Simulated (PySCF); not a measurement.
C2H6BFO2, SMILES OCB(F)CO. Heavy atoms are numbered as in [OH:1][CH2:2][B:3]([F:4])[CH2:5][OH:6]. Hydrogens are named by the atom that carries them.

The structure is a stationary point at B3LYP-D3(BJ)/def2-SVP. The structure was generated by enumeration, and PubChem lists no compound with its InChIKey, so it may never have been made. One conformer was computed; it need not be the lowest.

Level of theory: PySCF with PBE/def2-TZVP.

ESP charges are fitted to the potential on shells at 1.4 to 2.0 van der Waals radii. Atomic charges (e), one atom of each kind:

```
atom      Mulliken    IAO  meta-Löwdin  ESP fit  Löwdin
--------  --------  -----  -----------  -------  ------
O1 (OH)      -0.41  -0.54        -0.52    -0.56   -0.01
C2 (CH2)     -0.08  -0.22        -0.14     0.07   -0.31
B3            0.13   0.48         0.39     0.27   -0.68
F4           -0.22  -0.29        -0.27    -0.23    0.34
H on O1       0.30   0.35         0.33     0.38    0.18
H on C2       0.12   0.14         0.12     0.03    0.16
```

Computed Mayer and Wiberg (Löwdin basis) orders of the bonds:
```json
[
 {"bond": "O1–C2", "Mayer": "1.03", "Wiberg": "1.59"},
 {"bond": "C2–B3", "Mayer": "1.08", "Wiberg": "1.25"},
 {"bond": "B3–F4", "Mayer": "1.23", "Wiberg": "2.04"},
 {"bond": "B3–C5", "Mayer": "1.08", "Wiberg": "1.25"},
 {"bond": "C5–O6", "Mayer": "1.03", "Wiberg": "1.59"}
]
```
